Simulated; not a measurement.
Computed with an electronic-structure code on PBE0-D4/def2-TZVP structures; ΔE is electronic, products minus reactants. CCSD(T)/CBS adds triple-zeta CCSD(T) − MP2 to the extrapolated MP2 energy (def2 sets, frozen cores). This one scheme is used for every species. Functionals use def2-TZVPP. One conformer a species, not always the lowest.

`O[SiH](F)[SiH2]F` + CH₄ → `C[SiH](F)[SiH2]F` + H₂O  (formal exchange of groups at the Si–O bond)

`O[SiH](F)[SiH2]F`:

Cartesian coordinates in Å:
```
O -1.074 0.733 1.542
Si 0.393 0.489 0.866
F 1.073 1.883 0.465
Si 0.152 -0.788 -1.101
F -1.265 -0.357 -1.738
H -1.813 0.942 0.966
H 1.236 -0.120 1.919
H 1.208 -0.540 -2.114
H 0.090 -2.243 -0.804
```

CH₄:

Cartesian coordinates in Å:
```
C 0.000 0.000 0.000
H -0.087 -0.485 0.972
H 0.377 1.014 0.132
H -0.979 0.036 -0.477
H 0.689 -0.565 -0.627
```

`C[SiH](F)[SiH2]F`:

Cartesian coordinates in Å:
```
C -1.389 -1.019 -0.194
Si -0.581 0.630 0.087
F -1.031 1.209 1.521
Si 1.769 0.468 0.120
F 2.235 -0.172 -1.282
H -1.105 -1.737 0.578
H -2.478 -0.924 -0.197
H -1.079 -1.421 -1.163
H -1.026 1.611 -0.939
H 2.438 1.788 0.262
H 2.246 -0.430 1.206
```

H₂O:

Cartesian coordinates in Å:
```
O 0.154 -0.085 0.347
H -0.479 -0.604 -0.153
H 0.325 0.689 -0.194
```

Question: Is it downhill or uphill in electronic energy at CCSD(T)/CBS, and by how much? (Estimate.)

Answer: The calculation gave: Uphill: ΔE = +104.4 kJ/mol.

Question: What do these levels give: B97M-V, r2SCAN0-D4, ωB97M-V, PBE0, MP2/def2-QZVPP, MP2/CBS(def2)? (Estimate.)

Answer: The calculation gave: B97M-V 111.6, r2SCAN0-D4 108.4, ωB97M-V 107.6, PBE0 102.2, MP2/def2-QZVPP 107.0, MP2/CBS(def2) 105.8 kJ/mol.

Largest T1 diagnostic among the species: 0.012.

Leaving LDA and LC-ωPBE aside and taking each functional with its dispersion term where it has one, the values, not all of them listed here, spread over 15.0 kJ/mol, from revPBE-D4 to BHLYP-D4. In def2-TZVPP, CCSD(T) changes the Hartree–Fock value by −13.9 kJ/mol (the triples alone add −1.1 kJ/mol) and MP2 changes it by −12.5 kJ/mol.

Wall times of runs on species here (3 to 11 atoms): revPBE-D4/def2-TZVPP single point (4 runs), 0.2 to 1.9 s each on 2 to 4 threads; PBE0-D4/def2-TZVPP single point (4 runs), 0.2 to 2.9 s each on 2 to 4 threads; r2SCAN0-D4/def2-TZVPP single point (4 runs), 0.4 to 4.5 s each on 2 to 4 threads; wB97M-V/def2-TZVPP single point (4 runs), 0.55 to 12 s each on 2 to 4 threads; MP2/def2-QZVPP single point (2 runs), 12 to 20 s each on 4 threads; CCSD(T)/def2-TZVPP single point (4 runs), 0.3 s to 2.7 min each on 2 to 4 threads. They ran on Arm Neoverse V1 or Arm Neoverse V2 (where recorded). Some hosts were shared with other jobs. The program was a development build.
